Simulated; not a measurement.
Bk66+, configuration [Ar] 3d10 4s2 4p1. Method: scalar-relativistic Kohn-Sham, SCAN, spin-polarised, spherical densities, finite nucleus; open shells are filled with parallel spins first (spin-orbit coupling, left out, can overturn this in heavy ions); meta-GGA in the generalised Kohn-Sham scheme; Fermi nuclear charge, rms radius 5.82 fm (estimated from 0.836 A^(1/3) + 0.57 fm); computed with a radial shooting solver on a logarithmic mesh with Libxc functionals.

Unscreened Slater integrals over Kohn-Sham orbitals (eV). They are taken over the spin-up orbitals.

integral,value
"F0(4p,4p)",87.913
"F2(4p,4p)",45.345
"F0(4p,4s)",89.864
"G1(4p,4s)",59.757
"F0(4p,3d)",110.79
"F2(4p,3d)",33.149
"G1(4p,3d)",10.686
"G3(4p,3d)",10.945
"F0(4p,3p)",108.98
"F2(4p,3p)",35.214
"G0(4p,3p)",9.7309
"G2(4p,3p)",11.629
"F0(4s,4s)",92.073
"F0(4s,3d)",114.48
"G2(4s,3d)",11.604
"F0(4s,3p)",112.52
"G1(4s,3p)",11.929
"F0(3d,3d)",195.93
"F2(3d,3d)",100.68
"F4(3d,3d)",64.989
"F0(3d,3p)",183.69
"F2(3d,3p)",88.315
"G1(3d,3p)",95.906
"G3(3d,3p)",63.713
"F0(3p,3p)",176.82
"F2(3p,3p)",87.973

Derived for the open shells (J is the average intra-shell exchange parameter used in DFT+U). 4p: J = F2/5 = 9.069 eV.

Run time: the calculation behind this took 0.62 s on one thread (processor not recorded).
